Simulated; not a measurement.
Consider the formal exchange of groups at a Ge–C bond: `[CH3][GeH2][CH2]Cl` + CH₃SH → `[CH3][GeH2][CH2]S` + `CCl`.

Gas-phase electronic energies from the program, PBE0-D4/def2-TZVP geometries. CCSD(T)/CBS adds triple-zeta CCSD(T) − MP2 to the extrapolated MP2 energy (def2 sets, frozen cores). This one scheme is used for every species. DFT in def2-TZVPP. B3LYP here is the variant with VWN-RPA as its local correlation; programs differ in this. For Ge outer-core shells are correlated without core-valence functions, which leaves a few kJ/mol of doubt a bond. Scalar relativity is left out up to krypton. Each species was taken in one conformer, which may not be the lowest.

| level | ΔE (kJ/mol) |
| --- | --- |
| ωB97X-V | -3.3 |
| ωB97M-V | -3.5 |
| B3LYP | -1.7 |
| CCSD/def2-TZVPP | -4.0 |

What does CCSD(T)/CBS give? (Best estimate.)

Computed: -4.6 kJ/mol. The listed levels differ from it by 1.3, 1.1, 2.9, 0.6 kJ/mol.

Largest T1 diagnostic among the species: 0.010.

CCSD(T)/CBS has its own doubt, a few kJ/mol and more with outer-core shells, so smaller differences from it don't rank the levels.

Wall-clock times of runs on species here (5 to 12 atoms): PBE0-D4/def2-TZVPP single point (4 runs), 0.35 to 5.5 s each; CCSD(T)/def2-TZVPP single point (4 runs), 1.4 s to 3.9 min each. They ran on 2 to 4 threads of Arm Neoverse V1 or Intel Xeon 6975P-C (where recorded). Some hosts were shared, and the program was a development build.
